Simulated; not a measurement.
The numbers below are computed, except where a source is named.
The magnesium ion Mg4+, configuration 1s1.75 2s2 2p4 3p0.25 (fractional occupations, a model configuration).

Level of theory: non-relativistic Kohn-Sham, BLYP, spin-polarised, spherical densities, point nucleus; open shells are filled with parallel spins first (a radial shooting solver on a logarithmic mesh with Libxc functionals).

Energy parts (hartree):
| part | energy |
|---|---|
| total | -180.04870 |
| kinetic | 179.81063 |
| electron-nucleus | -408.16278 |
| Hartree | 61.64237 |
| exchange-correlation | -13.33892 |

Orbitals (lengths in bohr, moments of r in powers of bohr; <r^-3> diverges for s and p1/2):
[
 {"orbital": "1s up", "occ.": "1", "eigenvalue (hartree)": "-51.25784", "<r^4>": "0.001329", "<r^-3>": "-", "<r^2>": "0.02269"},
 {"orbital": "1s down", "occ.": "0.75", "eigenvalue (hartree)": "-50.80941", "<r^4>": "0.001333", "<r^-3>": "-", "<r^2>": "0.02272"},
 {"orbital": "2s up", "occ.": "1", "eigenvalue (hartree)": "-6.23434", "<r^4>": "0.4113", "<r^-3>": "-", "<r^2>": "0.4795"},
 {"orbital": "2s down", "occ.": "1", "eigenvalue (hartree)": "-5.99146", "<r^4>": "0.4411", "<r^-3>": "-", "<r^2>": "0.4948"},
 {"orbital": "2p up", "occ.": "3", "eigenvalue (hartree)": "-5.11806", "<r^4>": "0.3782", "<r^-3>": "34.13", "<r^2>": "0.4239"},
 {"orbital": "2p down", "occ.": "1", "eigenvalue (hartree)": "-4.85094", "<r^4>": "0.4224", "<r^-3>": "32.71", "<r^2>": "0.4456"},
 {"orbital": "3p up", "occ.": "0.25", "eigenvalue (hartree)": "-1.53573", "<r^4>": "29.26", "<r^-3>": "4.975", "<r^2>": "4.345"}
]

The highest occupied level is 3p up at -41.789 eV. The spin density at the nucleus is 132.3 e/bohr^3 (1s 130.9, 2s 1.4), a Fermi contact field of 6.94e+03 T. The electron density at the nucleus is 990.1 e/bohr^3. Spin moment in Bohr magnetons: 2.5. The density falls to 0.001 e/bohr^3 at r = 2.56 bohr. Virial ratio -V/T = 2.00132. Summed over all electrons, <r^2> = 3.818 bohr^2, which gives a Langevin (diamagnetic) susceptibility term of -3.02 x 10^-6 cm^3/mol.

The run behind this needed 0.08 s on one thread (processor not recorded).
